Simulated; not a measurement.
# Telling isomers of BFGaHO apart by their spectra

These gas-phase data were calculated for one isomer of BFGaHO at r2SCAN-D4/def2-SVP (harmonic, unscaled wavenumbers; equilibrium rotational constants with average atomic masses):

| Quantity | Value |
| --- | --- |
| rotational constants | 14.4, 2.478, 2.114 GHz |
| all wavenumbers above 1500 cm⁻¹ | 2054, 2003 |
| dipole moment | 2.92 D (PBE0/def2-TZVPD) |

Candidates:

(1) `O=[B][GaH][F]`, a singlet
(2) `FB[O][Ga]`, a singlet

Problem. Assign the data to one candidate and say why.

Solution. Candidate (1). No mode falls between 2350 and 2900 cm⁻¹, where the B–H stretch of (2) would stand.

The same quantities for all candidates:

```tsv
	rotational constants (GHz)	wavenumbers above 1500 cm⁻¹	dipole (D)	E above the lowest, r2SCAN-D4/def2-SVP (kcal/mol)
(1)	14.4, 2.478, 2.114	2054, 2003	2.92	40.3
(2)	37.9, 1.739, 1.663	2607	2.68	0.0
```

Harmonic stretches to hydrogen usually lie a few per cent above observed fundamentals. Each candidate is one conformer. Programs: an electronic-structure code.

Cost: 6 timed runs behind this (inputs of 5 atoms) needed 7.8 to 68 s of wall time each (median 16 s), on one thread of Arm Neoverse V1. The hosts were shared, so the times are rough. The program was a development build.
